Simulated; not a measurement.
Neutral roentgenium, configuration [Rn] 5f14 6d10 7s1 (a chosen configuration; the ground configuration is not known).

Method: scalar-relativistic Kohn-Sham, BP86, spin-unpolarised, spherical densities, finite nucleus; Fermi nuclear charge, rms radius 6.05 fm (estimated from 0.836 A^(1/3) + 0.57 fm); computed with a radial shooting solver on a logarithmic mesh with Libxc functionals.

Energy parts (hartree):
| part | energy |
|---|---|
| total | -45784.9239 |
| kinetic | 60109.9399 |
| electron-nucleus | -121593.6717 |
| Hartree | 16373.4595 |
| exchange-correlation | -674.6516 |

Orbitals (lengths in bohr, moments of r in powers of bohr; r(90%) holds 90 % of the orbital's charge):
orbital	occ.	eigenvalue (hartree)	<r^2>	r(90%)	<r>	<r^4>
1s	2	-6890.363	0.0001453	0.0190	0.009982	6.595e-08
2s	2	-1396.118	0.002114	0.0663	0.04190	8.077e-06
2p	6	-1056.004	0.002181	0.0692	0.04205	9.640e-06
3s	2	-372.9653	0.01374	0.161	0.1093	0.0002873
3p	6	-282.1004	0.01639	0.178	0.1187	0.0004211
3d	10	-225.7772	0.01399	0.169	0.1095	0.0003393
4s	2	-105.7113	0.06143	0.333	0.2332	0.005374
4p	6	-76.30019	0.07743	0.376	0.2612	0.008654
4d	10	-54.86513	0.08355	0.397	0.2697	0.01054
4f	14	-34.81283	0.07576	0.390	0.2564	0.009656
5s	2	-26.93839	0.2380	0.648	0.4614	0.07847
5p	6	-17.18576	0.3188	0.754	0.5331	0.1428
5d	10	-9.42618	0.4112	0.868	0.6026	0.2478
5f	14	-2.32476	0.6211	1.10	0.7299	0.6558
6s	2	-4.63078	1.007	1.34	0.9506	1.426
6p	6	-2.06772	1.610	1.71	1.198	3.808
6d	10	-0.23877	4.104	2.89	1.860	32.58
7s	1	-0.31169	7.508	3.79	2.569	90.40

The highest occupied level is 6d at -6.497 eV. The electron density at the nucleus is 3.698e+07 e/bohr^3 (large components only).

Time and hardware: the calculation behind this took 0.25 s (wall time) on one thread (processor not recorded).
